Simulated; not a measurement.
Md LXIX, 33 electrons, occupied as [Ar] 3d10 4s2 4p3. Method: Dirac Kohn-Sham, LB94 model potential, spin-unpolarised, spherical densities, finite nucleus; open shells fill j = l - 1/2 first; Fermi nuclear charge, rms radius 5.89 fm (estimated from 0.836 A^(1/3) + 0.57 fm); computed with a radial shooting solver on a logarithmic mesh with Libxc functionals.

Radial electron density D(r) = 4 pi r^2 rho(r):

```
   r/bohr * D(r) (the largest magnitude, 195, reaches the edge; | marks zero)
 0.001133 |            *
 0.001277 |              *
  0.00144 |                *
 0.001624 |                  *
 0.001831 |                    *
 0.002048 |                       *
 0.002309 |                         *
 0.002603 |                            *
 0.002935 |                               *
 0.003283 |                                  *
 0.003701 |                                     *
 0.004173 |                                        *
 0.004705 |                                          *
 0.005305 |                                            *
 0.005934 |                                             *
  0.00669 |                                              *
 0.007543 |                                              *
 0.008505 |                                              *
 0.009513 |                                             *
  0.01073 |                                           *
  0.01209 |                                         *
  0.01363 |                                        *
  0.01537 |                                       *
   0.0172 |                                        *
  0.01939 |                                         *
  0.02186 |                                           *
  0.02465 |                                               *
  0.02757 |                                                  *
  0.03108 |                                                     *
  0.03505 |                                                      *
  0.03951 |                                                     *
  0.04455 |                                                   *
  0.04983 |                                               *
  0.05618 |                                           *
  0.06335 |                                         *
  0.07142 |                                         *
  0.07989 |                                           *
  0.09007 |                                               *
   0.1016 |                                                *
   0.1145 |                                               *
   0.1291 |                                          *
   0.1444 |                                  *
   0.1628 |                         *
   0.1836 |                  *
    0.207 |              *
   0.2315 |           *
    0.261 |         *
   0.2943 |      *
   0.3318 |   *
   0.3741 | *
   0.4185 |*
   0.4718 *
    0.532 *
   0.5998 *
   0.6709 *
   0.7564 *
```

D(r) has 3 maxima, at r = 0.00725, 0.0359, 0.103 bohr, and minima at 0.0159, 0.0670 bohr, inside which lie 2.15, 10.84 electrons.

The calculation behind this took 0.1 s on one thread (processor not recorded).
